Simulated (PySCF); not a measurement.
**Spin–spin coupling constants**

Bonds (- single, = double, # triple, : aromatic): O1=C2 1.207 Å, C2-O3 1.340 Å, C2-C4 1.460 Å, C4:C5 1.376 Å, C5:C6 1.407 Å, C6:C7 1.367 Å, C7:O8 1.331 Å, O8:C4 1.350 Å. O3 carries H9; C5 carries H10; C6 carries H11; C7 carries H12.

Method: B3LYP/pcJ-1 (without the spin–dipole term)//GFN2-xTB, PySCF 2.14.0 with density-fitted response routines; isolated molecule, single conformer, non-relativistic. Couplings are averaged over pairs made equivalent by symmetry, fast rotation or ring inversion, so a value needn't be that of the named pair in this geometry, while other rotamers aren't included; one pair stands for each set, and the list holds a selection of those of at least 0.8 Hz over up to four bonds, among pairs with at least one C or H atom (others weren't computed).

Isotopes: ¹³C, ¹H, ¹⁷O. Couplings to quadrupolar nuclei such as 17O and 33S are rarely resolved in practice.

```csv
pair,bonds,J (Hz)
"O1, C2",1,28.3
"C2, O3",1,28.5
"C2, C4",1,104.4
"O3, H9",1,?
"C4, C5",1,75.6
"C4, O8",1,26.1
"C5, C6",1,?
"C5, H10",1,?
"C6, C7",1,70.5
"C6, H11",1,183.9
"C7, O8",1,?
"C7, H12",1,209.5
"C2, O8",2,-10.6
"O3, C4",2,-20.5
"C4, C6",2,3.3
"C4, C7",2,4.0
"C5, H11",2,?
"C6, O8",2,2.3
"C6, H12",2,12.8
"O8, H12",2,-21.6
"C2, C6",3,3.7
"C2, C7",3,?
"C2, H10",3,?
"O8, H10",3,?
"H10, H11",3,4.4
"C2, H12",4,1.2
```

Estimate the withheld couplings, with signs.

## Answers


- ¹J(O3,H9) = -80.7 Hz (bond length 0.970 Å)
- ¹J(C5,C6) = 56.5 Hz (bond length 1.407 Å)
- ¹J(C5,H10) = 187.4 Hz (bond length 1.070 Å, sp2 carbon)
- ¹J(C7,O8) = 26.2 Hz (bond length 1.331 Å)
- ²J(C5,H11) = 4.2 Hz (angle at C6 127°)
- ³J(C2,C7) = 4.1 Hz (dihedral angle 180°)
- ³J(C2,H10) = 0.9 Hz (dihedral angle 0°)
- ³J(O8,H10) = -2.3 Hz (dihedral angle 180°)

Timing: the B3LYP/pcJ-1 indirect spin-spin coupling run behind this (12 atoms in its input) took 30 s of wall time on one thread (processor not recorded).
